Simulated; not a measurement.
Yb II, configuration [Xe] 4f13 6s1 6p1 (not the ground configuration).

Method: scalar-relativistic Kohn-Sham, SCAN, spin-unpolarised, spherical densities, finite nucleus; meta-GGA in the generalised Kohn-Sham scheme; Fermi nuclear charge, rms radius 5.3108 fm; computed with a radial shooting solver on a logarithmic mesh with Libxc functionals.

Energy parts (eV):
| part | energy |
|---|---|
| total | -382583.50 |
| kinetic | 416854.67 |
| electron-nucleus | -940529.05 |
| Hartree | 149070.89 |
| exchange-correlation | -7980.01 |

Orbitals (lengths in bohr, moments of r in powers of bohr; r(max) is where P^2 peaks):
orbital  occ.  eigenvalue (eV)   <1/r>   r(max)      <r>
1s          2        -61328.08   80.62  0.01237  0.01966
2s          2        -10430.02   18.82  0.07051  0.08329
2p          6        -9190.697   17.26  0.05757  0.07414
3s          2        -2376.144   6.960   0.1991   0.2164
3p          6        -2000.030   6.471   0.1964   0.2161
3d         10        -1541.800   6.119   0.1605   0.1962
4s          2        -486.9525   2.934   0.4553   0.4874
4p          6        -362.8032   2.680   0.4762   0.5173
4d         10        -198.9379   2.371   0.4908   0.5586
5s          2         -70.6697   1.116    1.057    1.187
5p          6         -41.6879  0.9305    1.213    1.401
4f         13         -20.2035   1.789   0.4808   0.7350
6s          1         -11.8241  0.3832    2.899    3.294
6p          1          -7.1905  0.2990    3.663    4.164

The highest occupied level is 6p at -7.190 eV. Summed over all electrons, <r^2> = 64.39 bohr^2, which gives a Langevin (diamagnetic) susceptibility term of -51 x 10^-6 cm^3/mol.

Time and hardware: the run behind this took 0.15 s on one thread (processor not recorded).
